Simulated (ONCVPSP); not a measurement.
calcium ONCV: all-electron and pseudo phase curves

```
Element                 : calcium
Generator               : ONCVPSP 4.0.1
Type                    : optimised norm-conserving Vanderbilt (ONCV)
Functional              : PBE
Relativity              : scalar-relativistic
Frozen core             : [Ne]
Valence charge          : 10
Reference configuration : 3s2 3p6 3d1 4s1
Partial waves           : 3s+4s: rc 2.25 bohr, ncon 4, nbas 7, qcut 5.5 1/bohr, 2 projectors; 3p: rc 1.10 bohr, ncon 5, nbas 9, qcut 7.6 1/bohr, 1 projector; 3d: rc 2.95 bohr, ncon 4, nbas 8, qcut 6.4 1/bohr, 2 projectors, debl 2.6 Ha
Local potential         : polynomial inside 0.75 bohr (lpopt 5, dvloc0 3 Ha)
Core correction         : Teter function, fcfact 5, rcfact 1.1
```

The phase is arctan(r·R′/R) of the radial function R(r), unwrapped; energies in Ha, scanned from -3 to 5 Ha. A pole is an energy at which the radial function vanishes at the test radius. The pseudo phase is shifted by a multiple of π to meet the all-electron one at the reference energy, and phase errors are pseudo minus all-electron; the curves can meet again beyond the range given. Levels narrower than the energy grid can be missing from the lists of poles.

```tsv
channel	radius (bohr)	reference energy (Ha)	poles, all-electron	poles, pseudo	unbroken range about the reference energy with phases within 0.05 rad	phase error 1 Ha above the reference energy (rad)
s	2.28	-0.12	-1.54, 2.65	-1.54, 2.51, 4.65	below 3.1	-0.003
p	1.12	-0.95	3.80	3.34	below 4.5	-0.003
d	3.00	-0.03	0.15, 1.90, 4.90	0.15, 1.91, 4.99	below 0.5	+0.047
```

Note: no bound ghost flagged; GHOST(+) flagged for s at 115.5 eV.

Phases in the s channel:

| E (Ha) | all-electron | pseudo |
| --- | --- | --- |
| -2.98 | 1.303 | 1.303 |
| -2.76 | 1.280 | 1.280 |
| -2.54 | 1.247 | 1.247 |
| -2.32 | 1.195 | 1.195 |
| -2.10 | 1.089 | 1.089 |
| -1.88 | 0.664 | 0.663 |
| -1.66 | -1.304 | -1.304 |
| -1.44 | -1.673 | -1.673 |
| -1.22 | -1.791 | -1.791 |
| -1.00 | -1.872 | -1.872 |
| -0.78 | -1.953 | -1.953 |
| -0.56 | -2.054 | -2.054 |
| -0.34 | -2.201 | -2.201 |
| -0.12 | -2.442 | -2.442 |
| 0.10 | -2.859 | -2.859 |
| 0.32 | -3.436 | -3.437 |
| 0.54 | -3.908 | -3.909 |
| 0.76 | -4.184 | -4.187 |
| 0.98 | -4.346 | -4.348 |
| 1.20 | -4.448 | -4.451 |
| 1.42 | -4.518 | -4.522 |
| 1.64 | -4.570 | -4.575 |
| 1.86 | -4.611 | -4.617 |
| 2.08 | -4.644 | -4.652 |
| 2.30 | -4.672 | -4.684 |
| 2.52 | -4.698 | -4.714 |
| 2.74 | -4.721 | -4.745 |
| 2.96 | -4.744 | -4.781 |
| 3.18 | -4.768 | -4.829 |
| 3.40 | -4.792 | -4.911 |
| 3.62 | -4.819 | -5.148 |
| 3.84 | -4.850 | -6.856 |
| 4.06 | -4.889 | -7.620 |
| 4.28 | -4.940 | -7.760 |
| 4.50 | -5.013 | -7.824 |
| 4.72 | -5.133 | -7.867 |
| 4.94 | -5.359 | -7.903 |

Timing: the ONCVPSP run behind this took 5.1 s of wall time on one thread (processor not recorded).
